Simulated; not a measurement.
Species: Rf2+. Configuration: [Rn] 5f14 7s2.

All-electron calculation, Dirac Kohn-Sham, PBE, spin-unpolarised, spherical densities, finite nucleus; Fermi nuclear charge, rms radius 5.95 fm (estimated from 0.836 A^(1/3) + 0.57 fm). Program: a radial shooting solver on a logarithmic mesh with Libxc functionals.

Energy parts (eV):
part                       energy
total                 -1053414.55
kinetic                1397428.26
electron-nucleus      -2817548.26
Hartree                 383172.41
exchange-correlation    -16466.96

Orbitals (lengths in bohr, moments of r in powers of bohr; <r^-3> diverges for s and p1/2; r(max) is where P^2 peaks; r(90%) holds 90 % of the orbital's charge):
[
 {"orbital": "1s1/2", "occ.": "2", "eigenvalue (eV)": "-157139.6", "<r^2>": "0.0001814", "r(max)": "0.006357", "r(90%)": "0.0212", "<r^-3>": "-"},
 {"orbital": "2s1/2", "occ.": "2", "eigenvalue (eV)": "-30843.54", "<r^2>": "0.002613", "r(max)": "0.03978", "r(90%)": "0.0741", "<r^-3>": "-"},
 {"orbital": "2p1/2", "occ.": "2", "eigenvalue (eV)": "-29934.19", "<r^2>": "0.001736", "r(max)": "0.02712", "r(90%)": "0.0632", "<r^-3>": "-"},
 {"orbital": "2p3/2", "occ.": "4", "eigenvalue (eV)": "-22742.61", "<r^2>": "0.002888", "r(max)": "0.03777", "r(90%)": "0.0792", "<r^-3>": "55710"},
 {"orbital": "3s1/2", "occ.": "2", "eigenvalue (eV)": "-8092.590", "<r^2>": "0.01705", "r(max)": "0.1133", "r(90%)": "0.180", "<r^-3>": "-"},
 {"orbital": "3p1/2", "occ.": "2", "eigenvalue (eV)": "-7661.043", "<r^2>": "0.01506", "r(max)": "0.1039", "r(90%)": "0.172", "<r^-3>": "-"},
 {"orbital": "3p3/2", "occ.": "4", "eigenvalue (eV)": "-5952.001", "<r^2>": "0.02105", "r(max)": "0.1247", "r(90%)": "0.202", "<r^-3>": "14610"},
 {"orbital": "3d3/2", "occ.": "4", "eigenvalue (eV)": "-5275.025", "<r^2>": "0.01555", "r(max)": "0.09487", "r(90%)": "0.179", "<r^-3>": "2631"},
 {"orbital": "3d5/2", "occ.": "6", "eigenvalue (eV)": "-4957.546", "<r^2>": "0.01710", "r(max)": "0.1002", "r(90%)": "0.187", "<r^-3>": "1864"},
 {"orbital": "4s1/2", "occ.": "2", "eigenvalue (eV)": "-2218.074", "<r^2>": "0.07726", "r(max)": "0.2510", "r(90%)": "0.374", "<r^-3>": "-"},
 {"orbital": "4p1/2", "occ.": "2", "eigenvalue (eV)": "-2013.236", "<r^2>": "0.07571", "r(max)": "0.2457", "r(90%)": "0.374", "<r^-3>": "-"},
 {"orbital": "4p3/2", "occ.": "4", "eigenvalue (eV)": "-1541.219", "<r^2>": "0.1007", "r(max)": "0.2845", "r(90%)": "0.429", "<r^-3>": "4122"},
 {"orbital": "4d3/2", "occ.": "4", "eigenvalue (eV)": "-1219.653", "<r^2>": "0.09710", "r(max)": "0.2708", "r(90%)": "0.429", "<r^-3>": "715.5"},
 {"orbital": "4d5/2", "occ.": "6", "eigenvalue (eV)": "-1137.976", "<r^2>": "0.1045", "r(max)": "0.2813", "r(90%)": "0.444", "<r^-3>": "490.6"},
 {"orbital": "4f5/2", "occ.": "6", "eigenvalue (eV)": "-714.3670", "<r^2>": "0.09257", "r(max)": "0.2329", "r(90%)": "0.433", "<r^-3>": "129.6"},
 {"orbital": "4f7/2", "occ.": "8", "eigenvalue (eV)": "-691.1602", "<r^2>": "0.09593", "r(max)": "0.2374", "r(90%)": "0.440", "<r^-3>": "119.1"},
 {"orbital": "5s1/2", "occ.": "2", "eigenvalue (eV)": "-538.9476", "<r^2>": "0.3097", "r(max)": "0.5066", "r(90%)": "0.741", "<r^-3>": "-"},
 {"orbital": "5p1/2", "occ.": "2", "eigenvalue (eV)": "-451.8632", "<r^2>": "0.3268", "r(max)": "0.5146", "r(90%)": "0.766", "<r^-3>": "-"},
 {"orbital": "5p3/2", "occ.": "4", "eigenvalue (eV)": "-325.4472", "<r^2>": "0.4351", "r(max)": "0.5905", "r(90%)": "0.884", "<r^-3>": "1095"},
 {"orbital": "5d3/2", "occ.": "4", "eigenvalue (eV)": "-198.2975", "<r^2>": "0.5147", "r(max)": "0.6197", "r(90%)": "0.976", "<r^-3>": "165.6"},
 {"orbital": "5d5/2", "occ.": "6", "eigenvalue (eV)": "-179.8401", "<r^2>": "0.5578", "r(max)": "0.6428", "r(90%)": "1.02", "<r^-3>": "111.0"},
 {"orbital": "6s1/2", "occ.": "2", "eigenvalue (eV)": "-95.3288", "<r^2>": "1.457", "r(max)": "1.049", "r(90%)": "1.62", "<r^-3>": "-"},
 {"orbital": "6p1/2", "occ.": "2", "eigenvalue (eV)": "-68.1052", "<r^2>": "1.767", "r(max)": "1.125", "r(90%)": "1.80", "<r^-3>": "-"},
 {"orbital": "6p3/2", "occ.": "4", "eigenvalue (eV)": "-47.3174", "<r^2>": "2.581", "r(max)": "1.338", "r(90%)": "2.19", "<r^-3>": "166.3"},
 {"orbital": "5f5/2", "occ.": "6", "eigenvalue (eV)": "-37.5431", "<r^2>": "1.024", "r(max)": "0.7354", "r(90%)": "1.45", "<r^-3>": "17.57"},
 {"orbital": "5f7/2", "occ.": "8", "eigenvalue (eV)": "-34.5474", "<r^2>": "1.092", "r(max)": "0.7511", "r(90%)": "1.50", "<r^-3>": "15.63"},
 {"orbital": "7s1/2", "occ.": "2", "eigenvalue (eV)": "-20.2742", "<r^2>": "8.959", "r(max)": "2.549", "r(90%)": "4.04", "<r^-3>": "-"}
]

The highest occupied level is 7s1/2 at -20.274 eV. Summed over all electrons, <r^2> = 61.37 bohr^2, which gives a Langevin (diamagnetic) susceptibility term of -48.6 x 10^-6 cm^3/mol. The electron density at the nucleus is 1.719e+07 e/bohr^3. The density falls to 0.001 e/bohr^3 at r = 4.26 bohr.

Time and hardware: the calculation behind this took 0.18 s on one thread of Arm Neoverse V2. The host was shared with other jobs, which can slow a run.
